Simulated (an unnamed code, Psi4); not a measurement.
Input for the unnamed code:
Unnamed-code input:
```yaml
crystal:
  periodic: [false, false, false]
  atoms:
    - {symbol: O, position_ang: [-0.00000000, -0.00000000, -1.02917939]}
    - {symbol: Si, position_ang: [0.00000000, 0.00000000, 0.45228432]}
    - {symbol: H, position_ang: [0.00000000, 0.00000000, 1.90145462]}
basis:
  gaussian:
    orbitals: cc-pVDZ
total_charge: 1
magnetization: {spin_polarized: false}
correlation: {method: ccsd_t, electrons: outside_noble_gas}
accuracy: high
```

Give the equivalent Psi4 input.

One answer among several that fit: 
```
memory 2 GB

molecule {
1 1
O    -0.00000000   -0.00000000   -1.02917939
Si    0.00000000    0.00000000    0.45228432
H     0.00000000    0.00000000    1.90145462
}

set {
  basis cc-pvdz
  freeze_core true
  mp2_type conv
  scf_type pk
  puream true
  d_convergence 1e-8
}

energy('ccsd(t)')
print_variables()
```

Both were run: the unnamed code gave -364.294625 Eh and Psi4 -364.294625 Eh, 0.000 mEh apart.
